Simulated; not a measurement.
Reactions of C$_{2}$H$_{9}$OPSi (`C[SiH](C)OP`).

Computed with an electronic-structure code on PBE0-D4/def2-TZVP structures; ΔE is electronic, products minus reactants. CCSD(T)/CBS is the MP2 limit (def2-TZVPP, def2-QZVPP) plus CCSD(T) − MP2 in def2-TZVPP, frozen cores. DFT in def2-TZVPP. B3LYP here is the variant with VWN-RPA as its local correlation; programs differ in this. For Br outer-core shells are correlated without core-valence functions, which leaves a few kJ/mol of doubt a bond. Scalar relativity is left out up to krypton. Each species was taken in one conformer, which may not be the lowest.

| reaction | B3LYP-D4 (kJ/mol) | B2PLYP (kJ/mol) |
| --- | --- | --- |
| `C[SiH](C)OP` + `CC(C)Br` → `CC(C)(C)Br` + `C[SiH2]OP` | 42 | 42 |
| `C[SiH](C)OP` + `CO[SiH2][SiH3]` → `CO[SiH2]P` + `C[SiH](C)O[SiH3]` | -137 | -141 |
| `C[SiH](C)OP` → `CC[SiH2]PO` | 147 | 152 |
| `C[SiH](C)OP` → `C[Si](C)(O)P` | -25 | -24 |

Problem. Give the CCSD(T)/CBS values in the same order. (Estimate.)

Solution. Computed: 37, -143, 147, -31 kJ/mol.

Largest T1 diagnostic: 0.012, for `CO[SiH2]P`.

Wall times of runs on species here: PBE0-D4/def2-TZVP vibrational analysis (4 runs), 2.5 to 3.8 min each. They ran on 2 to 4 threads of various AMD EPYC and Arm Neoverse processors (where recorded), plus one NVIDIA H100 GPU for one of the runs. Some shared hosts and GPUs; development build.
